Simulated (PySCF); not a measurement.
Species: C5H8ClSi (doublet state).
Z-matrix (Å and degrees, GFN2-xTB geometry), rows numbered from 1:
```
C 
C   1  1.3259
C   2  1.5139  1  128.31
C   3  1.5434  2  100.47  1  -178.57
C   4  1.5034  3  114.20  2   112.85
Cl  5  1.8045  4  111.52  3    69.10
Si  2  1.8763  1  138.34  3   177.95
H   1  1.0770  2  121.95  3  -179.47
H   1  1.0799  2  121.80  3     1.06
H   3  1.0905  2  111.55  1   -59.81
H   3  1.0904  2  112.29  1    61.36
H   4  1.0903  3  112.35  2  -122.34
H   5  1.0900  4  111.92  3   -49.14
H   5  1.0902  4  111.82  3  -172.69
H   7  1.4632  2  122.60  1    63.97
```

The hyperfine couplings belong to this conformer and change with its torsions.

As a line formula: `C=C1C[C@H](CCl)[SiH]1` [radical].

Method: PySCF 2.14.0, UKS B3LYP, pcH-1 on C Cl H Si, non-relativistic, mean-field spin-orbit, GIAO. One conformer (not necessarily the lowest) at the GFN2-xTB geometry, without solvent, vibrations or thermal averaging. A GFN2-xTB geometry isn't a minimum of the functional, and hyperfine couplings can be far from their values at a DFT geometry, by a factor of two or more for some ions and for spin on atoms past the first row. Stability of the SCF solution: not tested.

Problem. What is the g tensor, term by term?

Solution. 
| Δg (ppm) | 1 | 2 | 3 |
| --- | --- | --- | --- |
| relativistic mass correction | -140 | -140 | -140 |
| gauge correction | 23 | 52 | 71 |
| orbital Zeeman/spin–orbit | 156 | 682 | 2172 |
| total | 39 | 593 | 2104 |

So g = 2.00236, 2.00291, 2.00442 and g_iso = 2.00323; the tensor is rhombic: the two nearest values differ by 27 % of g3 − g1. 

Problem. What are the electron Larmor frequencies g μB B/h along the three axes at 340 mT?

Solution. 9.5287, 9.5313, 9.5385 GHz for g1, g2 and g3, a range of 9.8 MHz.

Problem. Average each term over the three axes. Which is largest in size?

Solution. The orbital-Zeeman/spin–orbit term 1003, the mass correction -140 and the gauge correction 49 ppm, for a total of 912 ppm. The orbital-Zeeman/spin–orbit term is the largest in size. The mass correction is the same along every axis, so the anisotropy comes from the other two: their spans along these axes are 48 (gauge) and 2016 ppm (orbital Zeeman/spin–orbit).

Problem. In a frozen sample, at which fields do the three g values resonate at 9.5, 34, 94 and 263 GHz (hyperfine left aside), and which band first spreads them over more than twice a line width of 1.0 mT?

Solution. 
```json
{"band": "X", "GHz": "9.5", "B(g3) mT": "338.63", "B(g2) mT": "338.88", "B(g1) mT": "338.98", "spread mT": "0.35"}
{"band": "Q", "GHz": "34.0", "B(g3) mT": "1211.93", "B(g2) mT": "1212.85", "B(g1) mT": "1213.18", "spread mT": "1.25"}
{"band": "W", "GHz": "94.0", "B(g3) mT": "3350.63", "B(g2) mT": "3353.16", "B(g1) mT": "3354.09", "spread mT": "3.45"}
{"band": "J", "GHz": "263.0", "B(g3) mT": "9374.65", "B(g2) mT": "9381.72", "B(g1) mT": "9384.31", "spread mT": "9.66"}
```

The spread grows in proportion to the frequency. W band is the first where it exceeds 2.0 mT.

Largest spin populations (Mulliken): Si7 (+0.86), C1 (+0.16) and C2 (-0.07). The positive populations add up to 1.08 and the negative ones to -0.08, together 2S = 1. The angles at Si7 add up to 317.4°, so it is pyramidal.

The HOMO–LUMO gaps are 4.96 eV among the α and 4.41 eV among the β orbitals.

On an Arm Neoverse V2 with one thread (shared host), this took 72 s of wall time (with the writing of density and orbital grids) and 1.1 GiB of memory at its peak.
